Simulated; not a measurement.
Results of a calculation; reference values are marked as such.
Problem. Cm2+, configuration [Xe] 4f14 5d10 5f8 6s1 6p6 7p1 (not the ground configuration). Code: a radial shooting solver on a logarithmic mesh with Libxc functionals. Model: scalar-relativistic Kohn-Sham, SCAN, spin-polarised, spherical densities, finite nucleus; open shells are filled with parallel spins first (spin-orbit coupling, left out, can overturn this in heavy ions); meta-GGA in the generalised Kohn-Sham scheme; Fermi nuclear charge, rms radius 5.8153 fm. Some entries of the table are withheld. Estimate them.

orbital,occ.,eigenvalue (hartree),r(max) (bohr)
1s up,1,-4735.315,0.007508
1s down,1,-4735.311,0.007508
2s up,1,-902.1390,0.04516
2s down,1,-902.1344,0.04516
2p up,3,-738.1631,0.03908
2p down,3,-738.1584,0.03908
3s up,1,-232.0553,0.1281
3s down,1,-232.0303,0.1281
3p up,3,-186.8292,0.1319
3p down,3,-186.8005,0.1319
3d up,5,-149.9447,0.1083
3d down,5,-149.9181,0.1083
4s up,1,-61.45117,0.2849
4s down,1,-61.42961,0.2849
4p up,3,-46.65286,0.3062
4p down,3,-46.63338,0.3062
4d up,5,-32.55715,0.3090
4d down,5,-32.53232,0.3090
4f up,7,-17.99814,0.2666
4f down,7,-17.95936,0.2667
5s up,1,-14.50413,0.5859
5s down,1,-14.42622,0.5856
5p up,3,-9.86060,0.6538
5p down,3,-9.75992,0.6520
5d up,5,-5.15545,0.7319
5d down,5,-5.02044,0.7290
6s up,1,-2.72679,1.238
6p up,3,-1.62862,1.479
6p down,3,-1.51324,1.490
5f up,7,-0.91780,(1)
5f down,1,-0.75253,(2)
7p up,1,(3),3.833

Solution. 
(1) 5f up r(max) (bohr): 0.9254
(2) 5f down r(max) (bohr): 0.9287
(3) 7p up eigenvalue (hartree): -0.45286

Timing: the calculation behind this took 0.32 s of wall time on one thread (processor not recorded).
